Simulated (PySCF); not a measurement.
Molecule: `CC(C)O[SiH2]O`, C3H10O2Si.

Molfile (atoms numbered from 1):
```
C3H10O2Si
     RDKit          3D

 16 15  0  0  0  0  0  0  0  0999 V2000
   -1.4682   -1.2539   -0.3738 C   0  0  0  0  0  0  0  0  0  0  0  0
   -0.6310   -0.1368    0.2176 C   0  0  0  0  0  0  0  0  0  0  0  0
   -1.3298    1.2107    0.1595 C   0  0  0  0  0  0  0  0  0  0  0  0
    0.5899   -0.0832   -0.4953 O   0  0  0  0  0  0  0  0  0  0  0  0
    2.0577    0.4341    0.0752 Si  0  0  0  0  0  4  0  0  0  0  0  0
    3.2568   -0.5271   -0.5392 O   0  0  0  0  0  0  0  0  0  0  0  0
   -1.6832   -1.0446   -1.4329 H   0  0  0  0  0  0  0  0  0  0  0  0
   -2.4222   -1.3599    0.1639 H   0  0  0  0  0  0  0  0  0  0  0  0
   -0.9269   -2.2096   -0.3179 H   0  0  0  0  0  0  0  0  0  0  0  0
   -0.4204   -0.3771    1.2800 H   0  0  0  0  0  0  0  0  0  0  0  0
   -0.7123    1.9957    0.6232 H   0  0  0  0  0  0  0  0  0  0  0  0
   -1.5137    1.4952   -0.8881 H   0  0  0  0  0  0  0  0  0  0  0  0
   -2.2942    1.1810    0.6889 H   0  0  0  0  0  0  0  0  0  0  0  0
    2.3984    1.8023   -0.3908 H   0  0  0  0  0  0  0  0  0  0  0  0
    1.9831    0.3788    1.5718 H   0  0  0  0  0  0  0  0  0  0  0  0
    3.1461   -1.4750   -0.4191 H   0  0  0  0  0  0  0  0  0  0  0  0
  1  2  1  0
  2  3  1  0
  2  4  1  0
  4  5  1  0
  5  6  1  0
  1  7  1  0
  1  8  1  0
  1  9  1  0
  2 10  1  0
  3 11  1  0
  3 12  1  0
  3 13  1  0
  5 14  1  0
  5 15  1  0
  6 16  1  0
M  END
```

Geometry PBE0-D3(BJ)/def2-SVP throughout; GIAO in PySCF 2.14.0 with density-fitted response routines, gas phase, one conformer, non-relativistic; equivalent atoms averaged; basis pcSseg-1.

For orientation, wB97X-D gives these absolute shieldings σ: C2 116.4, C1/C3 156.7, O4 244.0, O6 286.3, Si5 376.1, H14/H15 26.64, H10 27.61, H16 29.90, H7/H8/H9/H11/H12/H13 30.21 ppm.

A run gave: C2 101.7, C1/C3 146.5, O4 215.9, O6 272.5, Si5 355.1, H14/H15 26.39, H10 27.29, H16 30.02, H7/H8/H9/H11/H12/H13 30.19 ppm (absolute shieldings σ).

Q: Which functional was used in that run?
A. HF
B. BP86
C. BHandHLYP
D. BLYP

A: D. C2 tells them apart best: BLYP gives 101.7, BP86 gives 107.2, BHandHLYP gives 117.1, HF gives 130.5 ppm.

Wall time of the runs with 16 atoms in the input: HF/pcSseg-1 NMR shielding, 7.5 s; BHandHLYP/pcSseg-1 NMR shielding, 12 s; wB97X-D/pcSseg-1 NMR shielding, 17 s; BLYP/pcSseg-1 NMR shielding, 25 s; BP86/pcSseg-1 NMR shielding, 25 s. They ran on one thread (processor not recorded). The times give a sense of scale, and aren't a controlled comparison.
